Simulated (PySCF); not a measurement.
A survey of 31P NMR shifts

- PBE0/pcSseg-1 with gauge-including orbitals
- geometry from GFN2-xTB
- code: PySCF 2.14
- relativity neglected, one conformer, one averaged value for each set of equivalent atoms, no solvent

Shieldings were converted by a linear fit to measured shifts: 31P: δ = 270.09 − 0.828σ (rms 18.1 ppm, 64 shifts vs H3PO4, solution or neat liquid). A few per cent of atoms miss by over 2 rms, more outside the fitted compound classes.

(1) Give the 31P shifts of `CO[C@H]1C=C[P@@](C)(=O)C=C1`, `CC(C)[P@H](=O)CCCO`.

(2) Match the shifts 48.3, 3.6, -13.5 ppm to `CC(=O)P1CCC(=O)CC1`, `CCC[P@](=O)(O)C(C)C`, `C=CP1(=O)CCC(=O)CC1`.

Results:

(1) 
```csv
compound,environment,δ (ppm)
CO[C@H]1C=C[P@@](C)(=O)C=C1,"phosphorus bonded to 3 C, O, in a 6-membered ring",-9.7
CC(C)[P@H](=O)CCCO,"phosphorus bonded to 2 C, O, H",12.1
```

(2) 48.3: CCC[P@](=O)(O)C(C)C (phosphorus bonded to 2 C, 2 O); 3.6: C=CP1(=O)CCC(=O)CC1 (phosphorus bonded to 3 C, O, in a 6-membered ring); -13.5: CC(=O)P1CCC(=O)CC1 (phosphorus bonded to 3 C, in a 6-membered ring).

Run times: 5 timed runs behind this (PBE0/pcSseg-1 NMR shielding; inputs of 21 to 24 atoms) took 62 s to 3.3 min of wall time each (median 1.9 min), on one thread of Arm Neoverse V1 (where recorded). Some hosts were shared with other jobs, which can slow a run.
